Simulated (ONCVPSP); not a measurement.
**PBE ONCV dataset for Po, scalar-relativistic all-electron reference.**

The input file (ONCVPSP 4.0.1):

```
# ATOM AND REFERENCE CONFIGURATION
# atsym  z   nc   nv     iexc    psfile
  Po 84.00   12    3        4      upf
#
#   n    l    f
    1    0    2.00
    2    0    2.00
    2    1    6.00
    3    0    2.00
    3    1    6.00
    3    2   10.00
    4    0    2.00
    4    1    6.00
    4    2   10.00
    4    3   14.00
    5    0    2.00
    5    1    6.00
    5    2   10.00
    6    0    1.75
    6    1    4.25
#
# PSEUDOPOTENTIAL AND OPTIMIZATION
# lmax
    2
#
#   l,   rc,      ep,       ncon, nbas, qcut
    0    1.45    0.00    5    8    4.50
    1    2.25    0.00    3    6    3.40
    2    1.45    0.00    3    8   10.10
#
# LOCAL POTENTIAL
# lloc, lpopt,  rc(5),   dvloc0
    4    5    1.15   -1.00
#
# VANDERBILT-KLEINMAN-BYLANDER PROJECTORs
# l, nproj, debl
    0    2    1.50
    1    2    1.00
    2    2    2.70
#
# MODEL CORE CHARGE
# icmod, fcfact, rcfact
    2    0.60    0.95
#
# LOG DERIVATIVE ANALYSIS
# epsh1, epsh2, depsh
   -3.00    5.00    0.02
#
# OUTPUT GRID
# rlmax, drl
    6.00    0.01
#
# TEST CONFIGURATIONS
# ncnf
    4
# nvcnf
#   n    l    f
    3
    5    2   10.00
    6    0    2.00
    6    1    4.00
#
    3
    5    2   10.00
    6    0    2.00
    6    1    3.00
#
    3
    5    2   10.00
    6    0    2.00
    6    1    2.00
#
    3
    5    2    9.00
    6    0    2.00
    6    1    4.00
#
```

Command:

```bash
oncvpsp.x < Po.dat > Po.out
```

Resulting log (shortened: citation, most of the input echo, consistency checks and plot data are left out):

```
ONCVPSP  (Optimized Norm-Conservinng Vanderbilt PSeudopotential)
scalar-relativistic version 4.0.1

#   n    l    f        energy (Ha)
    1    0    2.00    -3.4283816E+03
    2    0    2.00    -6.1876331E+02
    2    1    6.00    -5.2763252E+02
    3    0    2.00    -1.5018657E+02
    3    1    6.00    -1.2425192E+02
    3    2   10.00    -9.8656291E+01
    4    0    2.00    -3.4942320E+01
    4    1    6.00    -2.6449729E+01
    4    2   10.00    -1.6881506E+01
    4    3   14.00    -6.3785814E+00
    5    0    2.00    -6.3335441E+00
    5    1    6.00    -3.9181836E+00
    5    2   10.00    -1.2358673E+00
    6    0    1.75    -6.3070341E-01
    6    1    4.25    -2.1265270E-01

Reference configufation results
  iterations    23
  all-electron total energy (Ha)   -2.21926107D+04

Begin loop to  construct optimized pseudo wave functions
and semi-local pseudopoentials for all angular momenta

   Wellstate for l =  0  n =  7
     eigenvalue =   0.8693
     asymptotic potential =   1.3693
     half-point radius =  3.2883

Calculating optimized projector #   1

 for l=   0

    Fraction of norm inside rc  0.169657
    Optimizing pswf for qcut=   4.49 a_B^-1,  ecut=  10.08 Ha

optimize: ERROR ps0norm > uunorm, code will stop
```

The run stopped because the continuity conditions at rc already need more norm inside rc than the all-electron wave has, so norm conservation cannot be met.

The run took about 0.76 s on one core of a shared server CPU.
